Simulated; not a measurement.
Question: Valence configurations of Pa II (all share [Rn]). Calculated with a radial shooting solver on a logarithmic mesh with Libxc functionals: Dirac Kohn-Sham, PBEsol, spin-unpolarised, spherical densities, finite nucleus; open shells fill j = l - 1/2 first; Fermi nuclear charge, rms radius 5.6995 fm. Order these by energy: 5f2 7s2; 5f1 7s2 7p1; 5f2 7p2; 6d2 7s2; 5f2 7s1 7p1; 5f2 6d1 7s1; 5f1 6d1 7s1 7p1; 5f3 7p1; 5f1 6d1 7s2; 5f3 7s1.

Answer: From the lowest, in eV above it: 5f2 7s2 0.000; 5f2 6d1 7s1 0.890; 5f3 7s1 1.440; 5f1 6d1 7s2 1.709; 5f2 7s1 7p1 3.334; 5f3 7p1 4.414; 5f1 6d1 7s1 7p1 5.260; 5f1 7s2 7p1 5.349; 6d2 7s2 5.575; 5f2 7p2 6.702. NIST lists [Rn] 5f2 7s2 as the ground configuration; this level of theory agrees among the configurations tried. The energies are those of spherical spin-averaged densities, not of single terms.

Cost: 10 timed runs behind this took 0.25 to 0.3 s of wall time each (median 0.28 s), on one thread (processor not recorded).
